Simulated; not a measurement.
**Nudged elastic band run: ClGaH₆Si**

Input file:

```yaml
crystal:
  periodic: [false, false, false]
  atoms:
    - { symbol: Ga, position_ang: [-0.029947, 0.549955, 0.178113] }
    - { symbol: Cl, position_ang: [0.029893, 1.551214, 2.133652] }
    - { symbol: H, position_ang: [1.371774, 0.354421, -0.51057] }
    - { symbol: H, position_ang: [-1.473692, 0.298506, -0.395887] }
    - { symbol: Si, position_ang: [0.135191, -3.13925, 1.103127] }
    - { symbol: H, position_ang: [-0.621211, -3.750643, -0.034041] }
    - { symbol: H, position_ang: [1.578675, -3.527447, 1.047164] }
    - { symbol: H, position_ang: [-0.472363, -3.522954, 2.414695] }
    - { symbol: H, position_ang: [0.04708, -1.637202, 0.969048] }
basis:
  gaussian: { orbitals: def2-SVP }
hamiltonian:
  xc: blyp
neb:
  order_check: false
  images: 9
  f_tol: 0.05
  max_iterations: 60
  final_atoms:
    - { symbol: Ga, position_ang: [0.00588802, -0.53049536, -0.28386858] }
    - { symbol: Cl, position_ang: [0.26970271, 0.58267577, 2.40219315] }
    - { symbol: H, position_ang: [1.27899532, 0.24551332, -0.83028482] }
    - { symbol: H, position_ang: [-1.43989068, 0.07824717, -0.5514323] }
    - { symbol: Si, position_ang: [0.17587699, -2.79831734, 0.62584002] }
    - { symbol: H, position_ang: [-0.44493012, -3.83197159, -0.27719203] }
    - { symbol: H, position_ang: [1.58394967, -3.23995341, 0.92116188] }
    - { symbol: H, position_ang: [-0.57705967, -2.87254609, 1.93665127] }
    - { symbol: H, position_ang: [-0.28713224, -0.45655246, 2.96223241] }
  initial_path:
    images:
      - { positions_ang: [[-0.029947, 0.549955, 0.178113], [0.029893, 1.551214, 2.133652], [1.371774, 0.354421, -0.51057], [-1.473692, 0.298506, -0.395887], [0.135191, -3.13925, 1.103127], [-0.621211, -3.750643, -0.034041], [1.578675, -3.527447, 1.047164], [-0.472363, -3.522954, 2.414695], [0.04708, -1.637202, 0.969048]] }
      - { positions_ang: [[-0.02606642, 0.43784774, 0.13880642], [0.02443805, 1.24570936, 2.22118558], [1.36642604, 0.28059309, -0.57052275], [-1.45377382, 0.23336099, -0.47597926], [0.13119256, -3.00985155, 1.05113487], [-0.63202215, -3.67105285, -0.03367655], [1.56393336, -3.40993308, 1.00547645], [-0.4606897, -3.33112031, 2.37214375], [0.05196208, -1.5989534, 1.19673248]] }
      - { positions_ang: [[-0.02218583, 0.32574048, 0.09949985], [0.0189831, 0.94020472, 2.30871916], [1.36107808, 0.20676519, -0.63047549], [-1.43385564, 0.16821599, -0.55607152], [0.12719412, -2.88045309, 0.99914275], [-0.64283331, -3.59146269, -0.03331211], [1.54919172, -3.29241917, 0.9637889], [-0.4490164, -3.13928662, 2.32959249], [0.05684415, -1.56070481, 1.42441696]] }
      - { positions_ang: [[-0.01830525, 0.21363322, 0.06019327], [0.01352816, 0.63470008, 2.39625275], [1.35573012, 0.13293728, -0.69042824], [-1.41393746, 0.10307098, -0.63616378], [0.12319568, -2.75105464, 0.94715062], [-0.65364446, -3.51187254, -0.03294766], [1.53445008, -3.17490525, 0.92210135], [-0.4373431, -2.94745293, 2.28704124], [0.06172623, -1.52245621, 1.65210144]] }
      - { positions_ang: [[-0.01442467, 0.10152597, 0.0208867], [0.00807321, 0.32919544, 2.48378633], [1.35038216, 0.05910937, -0.75038098], [-1.39401928, 0.03792597, -0.71625604], [0.11919724, -2.62165618, 0.8951585], [-0.66445562, -3.43228239, -0.03258321], [1.51970844, -3.05739133, 0.8804138], [-0.42566981, -2.75561924, 2.24448999], [0.06660831, -1.48420762, 1.87978592]] }
      - { positions_ang: [[-0.01054409, -0.01058129, -0.01841988], [0.00261826, 0.02369081, 2.57131991], [1.34503421, -0.01471853, -0.81033373], [-1.3741011, -0.02721903, -0.7963483], [0.11519881, -2.49225773, 0.84316637], [-0.67526677, -3.35269224, -0.03221877], [1.5049668, -2.93987742, 0.83872625], [-0.41399651, -2.56378555, 2.20193874], [0.07149039, -1.44595902, 2.1074704]] }
      - { positions_ang: [[-0.00725766, -0.11456411, -0.07150962], [0.05603515, 0.1354878, 2.53749456], [1.33182643, 0.03732784, -0.81432395], [-1.38725901, -0.00612579, -0.7473651], [0.12733444, -2.55346965, 0.7997011], [-0.62919944, -3.44854811, -0.08121342], [1.52076337, -2.99989262, 0.85521338], [-0.44660914, -2.62553766, 2.14888124], [-0.00023414, -1.24807771, 2.2784228]] }
      - { positions_ang: [[-0.00397124, -0.21854692, -0.12459936], [0.10945204, 0.24728479, 2.50366921], [1.31861865, 0.08937421, -0.81831416], [-1.40041693, 0.01496745, -0.6983819], [0.13947008, -2.61468157, 0.75623583], [-0.58313211, -3.54440398, -0.13020807], [1.53655995, -3.05990781, 0.8717005], [-0.47922177, -2.68728976, 2.09582375], [-0.07195866, -1.0501964, 2.4493752]] }
      - { positions_ang: [[-0.00068482, -0.32252973, -0.1776891], [0.16286893, 0.35908178, 2.46984385], [1.30541087, 0.14142058, -0.82230438], [-1.41357485, 0.03606069, -0.6493987], [0.15160572, -2.6758935, 0.71277056], [-0.53706478, -3.64025985, -0.17920272], [1.55235652, -3.11992301, 0.88818763], [-0.5118344, -2.74904187, 2.04276626], [-0.14368319, -0.85231508, 2.6203276]] }
      - { positions_ang: [[0.0026016, -0.42651255, -0.23077884], [0.21628582, 0.47087878, 2.4360185], [1.29220309, 0.19346695, -0.8262946], [-1.42673277, 0.05715393, -0.6004155], [0.16374136, -2.73710542, 0.66930529], [-0.49099745, -3.73611572, -0.22819737], [1.56815309, -3.17993821, 0.90467475], [-0.54444703, -2.81079398, 1.98970876], [-0.21540771, -0.65443377, 2.79128001]] }
      - { positions_ang: [[0.00588802, -0.53049536, -0.28386858], [0.26970271, 0.58267577, 2.40219315], [1.27899532, 0.24551332, -0.83028482], [-1.43989068, 0.07824717, -0.5514323], [0.17587699, -2.79831734, 0.62584002], [-0.44493012, -3.83197159, -0.27719203], [1.58394967, -3.23995341, 0.92116188], [-0.57705967, -2.87254609, 1.93665127], [-0.28713224, -0.45655246, 2.96223241]] }
```

Command:

```bash
$ dft run input.yaml --threads 2 --pin off --max-ram 3072MiB --backend cpu --events-out ev --progress --plain --runs-dir out
```

Output, in part (warnings, iteration lines, the closing report on the highest movable image, with atoms numbered from 0):

```
NEB end point (image 0): max|allowed force component| = 4.678e-3 eV/Å (the criterion of neb.relax_end_points is 1.000e-2)
NEB end point (image 10): max|allowed force component| = 1.757e-2 eV/Å (the criterion of neb.relax_end_points is 1.000e-2)
NEB iter   1: max|band force component| = 3.150e0 eV/Å  barrier→ = 3.0527 eV  barrier← = 1.9658 eV  Δτ_max = 0.1986 Å  (279 SCF iters)
NEB iter   2: max|band force component| = 1.196e0 eV/Å  barrier→ = 2.1050 eV  barrier← = 1.0181 eV  Δτ_max = 0.2000 Å  (253 SCF iters)
NEB iter   3: max|band force component| = 8.105e-1 eV/Å  barrier→ = 1.8129 eV  barrier← = 0.7260 eV  Δτ_max = 0.1993 Å  (241 SCF iters)
NEB iter   4: max|band force component| = 6.181e-1 eV/Å  barrier→ = 1.6731 eV  barrier← = 0.5862 eV  Δτ_max = 0.2000 Å  (248 SCF iters)
NEB iter   5: max|band force component| = 4.457e-1 eV/Å  barrier→ = 1.5897 eV  barrier← = 0.5029 eV  CI = image 5  Δτ_max = 0.1194 Å  (241 SCF iters)
NEB iter   6: max|band force component| = 2.790e-1 eV/Å  barrier→ = 1.5675 eV  barrier← = 0.4806 eV  CI = image 5  Δτ_max = 0.1212 Å  (242 SCF iters)
NEB iter   7: max|band force component| = 1.620e-1 eV/Å  barrier→ = 1.5576 eV  barrier← = 0.4707 eV  CI = image 5  Δτ_max = 0.0461 Å  (240 SCF iters)
NEB iter   8: max|band force component| = 5.841e-2 eV/Å  barrier→ = 1.5530 eV  barrier← = 0.4661 eV  CI = image 5  Δτ_max = 0.0312 Å  (242 SCF iters)
NEB iter   9: max|band force component| = 4.877e-2 eV/Å  barrier→ = 1.5525 eV  barrier← = 0.4657 eV  CI = image 5  Δτ_max = 0.0268 Å  (450 SCF iters)
NEB iter  10: max|band force component| = 1.043e-1 eV/Å  barrier→ = 1.5516 eV  barrier← = 0.4647 eV  CI = image 5  Δτ_max = 0.0471 Å  (28 SCF iters)
NEB iter  11: max|band force component| = 6.432e-2 eV/Å  barrier→ = 1.5497 eV  barrier← = 0.4629 eV  CI = image 5  Δτ_max = 0.1367 Å  (231 SCF iters)
NEB iter  12: max|band force component| = 4.189e-1 eV/Å  barrier→ = 1.5468 eV  barrier← = 0.4600 eV  CI = image 5  Δτ_max = 0.0683 Å  (237 SCF iters)
NEB iter  13: max|band force component| = 3.234e-1 eV/Å  barrier→ = 1.5436 eV  barrier← = 0.4568 eV  CI = image 5  Δτ_max = 0.0684 Å  (239 SCF iters)
NEB iter  14: max|band force component| = 1.193e-1 eV/Å  barrier→ = 1.5408 eV  barrier← = 0.4540 eV  CI = image 5  Δτ_max = 0.1373 Å  (239 SCF iters)
NEB iter  15: max|band force component| = 1.587e-1 eV/Å  barrier→ = 1.5385 eV  barrier← = 0.4517 eV  CI = image 5  Δτ_max = 0.0684 Å  (238 SCF iters)
NEB iter  16: max|band force component| = 8.000e-2 eV/Å  barrier→ = 1.5367 eV  barrier← = 0.4498 eV  CI = image 5  Δτ_max = 0.0956 Å  (237 SCF iters)
NEB iter  17: max|band force component| = 8.721e-2 eV/Å  barrier→ = 1.5352 eV  barrier← = 0.4483 eV  CI = image 5  Δτ_max = 0.0477 Å  (237 SCF iters)
NEB iter  18: max|band force component| = 1.257e-1 eV/Å  barrier→ = 1.5341 eV  barrier← = 0.4472 eV  CI = image 5  Δτ_max = 0.0239 Å  (237 SCF iters)
NEB iter  19: max|band force component| = 1.172e-1 eV/Å  barrier→ = 1.5335 eV  barrier← = 0.4467 eV  CI = image 5  Δτ_max = 0.0240 Å  (243 SCF iters)
NEB iter  20: max|band force component| = 5.662e-2 eV/Å  barrier→ = 1.5331 eV  barrier← = 0.4463 eV  CI = image 5  Δτ_max = 0.0480 Å  (242 SCF iters)
NEB iter  21: max|band force component| = 2.430e-2 eV/Å  barrier→ = 1.5326 eV  barrier← = 0.4458 eV  CI = image 5  Δτ_max = 0.0000 Å  (466 SCF iters)
Total energy: -72863.03271191 eV, -2677.6670638252 hartree
Atom 0 at    -0.118251    -0.276386    -0.013707 Å, force     0.000955    -0.000172     0.000072 eV/Å
Atom 1 at     0.326335     0.554200     2.364935 Å, force     0.001298    -0.000282    -0.002298 eV/Å
Atom 2 at     1.180903     0.077927    -0.820481 Å, force    -0.001225     0.001137    -0.001567 eV/Å
Atom 3 at    -1.636398     0.028004    -0.269786 Å, force    -0.000570    -0.000239     0.002626 eV/Å
Atom 4 at     0.134541    -2.685570     0.953127 Å, force    -0.003449     0.000833     0.000769 eV/Å
Atom 5 at    -0.255464    -3.314172    -0.362291 Å, force     0.003144     0.000082    -0.000638 eV/Å
Atom 6 at     1.524634    -3.138033     1.290486 Å, force    -0.000141     0.000105     0.002686 eV/Å
Atom 7 at    -0.825643    -3.181559     1.995003 Å, force    -0.001463    -0.001345    -0.002061 eV/Å
Atom 8 at     0.234743    -0.887811     1.768014 Å, force     0.001453    -0.000120     0.000412 eV/Å
Dipole moment:    -0.027694    -0.150448    -0.150508 e Å
```

The run converged. The band force fell under the threshold earlier too, but the program's further tests of the path sent the band on. A vibrational analysis at the climbing image gives one clearly imaginary mode, 705i cm⁻¹: a first-order saddle point. The orbitals stay closed-shell, which can raise the energy where a bond breaks towards radicals; this wasn't checked here.

Final band (atoms are numbered from 1 in the order of the input):

| image | path coordinate (Å) | energy (eV) | Si5–H9 (Å) | Ga1–Si5 (Å) | Cl2–H9 (Å) |
| --- | --- | --- | --- | --- | --- |
| 0 | 0.00 | 0.00 | 1.51 | 3.81 | 3.39 |
| 1 | 0.59 | 0.00 | 1.51 | 3.77 | 3.39 |
| 2 | 1.17 | 0.01 | 1.51 | 3.53 | 3.13 |
| 3 | 1.76 | 0.13 | 1.51 | 3.24 | 2.65 |
| 4 | 2.35 | 0.75 | 1.60 | 2.89 | 2.11 |
| 5 | 2.94 | 1.53 | 1.98 | 2.61 | 1.56 |
| 6 | 3.36 | 1.36 | 2.32 | 2.50 | 1.36 |
| 7 | 3.79 | 1.23 | 2.63 | 2.47 | 1.31 |
| 8 | 4.21 | 1.13 | 2.93 | 2.45 | 1.30 |
| 9 | 4.64 | 1.09 | 3.25 | 2.45 | 1.30 |
| 10 | 5.07 | 1.09 | 3.34 | 2.45 | 1.31 |

Time of the run: 3.7 min on 2 threads of Intel(R) Xeon(R) Platinum 8488C (Sapphire Rapids), on a shared host, peak memory 0.16 GiB.
